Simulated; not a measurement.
Trial structure: F3H5Si3 (intended: SMILES F[SiH2][Si](F)(F)[SiH3]), flat 2D drawing with 0.05 A of noise.

```xyz
11

F     -3.7927     0.0170    -0.0118
Si    -1.8756     0.0300     0.0205
Si     0.0005     0.0112    -0.0506
F      0.1679     1.9202    -0.0381
F     -0.0138    -2.0051    -0.0329
Si     1.9394     0.0372     0.0224
H     -1.8193     1.4733    -0.1023
H     -1.9348    -1.4421     0.1653
H      1.9400    -1.4899     0.0176
H      2.0066     1.5038    -0.0330
H      3.3816    -0.0556     0.0429
```
Charge 0, spin multiplicity 1.

The numbers are results of PBE0/def2-TZVP, restricted, not measurements.

After 41 energy evaluations the energy has fallen by 339.5 kcal/mol and the intended bonds are there. The end point (Cs): minimum.

Final geometry:
```xyz
11

F     -3.3097     0.0189    -0.1941
Si    -1.9225     0.2178     0.5831
Si    -0.0926    -0.2487    -0.8373
F     -0.1822     0.7074    -2.1161
F     -0.2376    -1.7450    -1.3826
Si     2.0413    -0.0085     0.1255
H     -1.8495     1.6226     1.0610
H     -1.9048    -0.6983     1.7526
H      3.0895    -0.3264    -0.8784
H      2.2077     1.3907     0.6004
H      2.1601    -0.9305     1.2858
```

Another start of this set ends 0.53 kcal/mol lower at this level (same bonds; that end against this one: another conformation, F–Si–Si–Si torsions 48° against 180°; C1). Bonds are judged by distance (1.2 times the sum of covalent radii, 1.32 for bridging hydrogen, 1.5 where pieces are held stiffly; atoms across a flat four-ring of two O, N, S or halogen bridges, and doubly bridged s-block atoms, are not joined).
